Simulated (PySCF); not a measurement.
Intended: CH₅Si (SMILES C[SiH2]), doublet, at a GFN2-xTB geometry, CAMB3LYP/6-31+G*, TDA (PySCF).

Here is a job for PySCF.
```python
from pyscf import gto, scf, dft, tdscf

mol = gto.Mole()
mol.atom = '''
    C    -0.009619    0.085584   -1.207927
    Si    0.006934    0.023373    0.684427
    H    -0.034321   -0.918997   -1.628565
    H    -0.879928    0.618393   -1.581170
    H     0.874747    0.582172   -1.597709
    H    -1.215595   -0.536052    1.247971
    H     1.215737   -0.586242    1.225054
'''
mol.basis = '6-31+g*'
mol.charge = 0
mol.spin = 1
mol.verbose = 4
mol.build()

mf = dft.UKS(mol)
mf.xc = 'camb3lyp'
mf.kernel()
td = mf.TDA()
td.nstates = 5
td.analyze()
td.kernel()
```

What the program printed (banner, timings and long lists left out):

```
damping factor = 0
level_shift factor = 0
DIIS = <class 'pyscf.scf.diis.CDIIS'>
diis_start_cycle = 1
diis_space = 8
diis_damp = 0
SCF conv_tol = 1e-09
SCF conv_tol_grad = None
SCF max_cycles = 50
direct_scf = True
direct_scf_tol = 1e-13
number electrons alpha = 13  beta = 12
XC library pyscf.dft.libxc version 7.1.2
    S. Lehtola, C. Steigemann, M. J. T. Oliveira, and M. A. L. Marques,  SoftwareX 7, 1–5 (2018)
XC functionals = camb3lyp
    T. Yanai, D. P. Tew, and N. C. Handy,  Chem. Phys. Lett. 393, 51 (2004)
radial grids:
    Treutler-Ahlrichs [JCP 102, 346 (1995); DOI:10.1063/1.469408] (M4) radial grids

becke partition: Becke, JCP 88, 2547 (1988); DOI:10.1063/1.454033
pruning grids: <function nwchem_prune>
grids dens level: 3
symmetrized grids: False
atomic radii adjust function: <function treutler_atomic_radii_adjust>
small_rho_cutoff = 0
Set gradient conv threshold to 3.16228e-05
tot grids = 82344
init E= -330.37366154839

cycle= 1 E= -330.491846977294  delta_E= -0.118  |g|= 0.162  |ddm|= 1.47
cycle= 2 E= -330.498474396647  delta_E= -0.00663  |g|= 0.133  |ddm|= 0.287
cycle= 3 E= -330.508001925843  delta_E= -0.00953  |g|= 0.0152  |ddm|= 0.113
cycle= 4 E= -330.508238327556  delta_E= -0.000236  |g|= 0.0032  |ddm|= 0.0424
cycle= 5 E= -330.508252883427  delta_E= -1.46e-05  |g|= 0.001  |ddm|= 0.0108
cycle= 6 E= -330.508254766708  delta_E= -1.88e-06  |g|= 0.000257  |ddm|= 0.00367
cycle= 7 E= -330.508254898658  delta_E= -1.32e-07  |g|= 6.75e-05  |ddm|= 0.000899
cycle= 8 E= -330.508254908256  delta_E= -9.6e-09  |g|= 1.57e-05  |ddm|= 0.000284
cycle= 9 E= -330.508254908805  delta_E= -5.49e-10  |g|= 4.1e-06  |ddm|= 7.27e-05
Extra cycle  E= -330.508254908836  delta_E= -3.06e-11  |g|= 2.01e-06  |ddm|= 1.76e-05
converged SCF energy = -330.508254908836  <S^2> = 0.7514897  2S+1 = 2.0014891
Traceback (most recent call last):
  File "input.py", line 24, in <module>
  File "site-packages/pyscf/tdscf/uhf.py", line 573, in analyze
TypeError: unsupported operand type(s) for *: 'NoneType' and 'float'
```

Q: Find the mistake and give the fix.

A: td.analyze() was called ahead of td.kernel(). The run stops with an error: `TypeError: unsupported operand type(s) for *: 'NoneType' and 'float'`. Mend: kernel first.
```diff
 td.nstates = 5
+td.kernel()
 td.analyze()
-td.kernel()
```
The mended run converges to -330.50825 Eh.
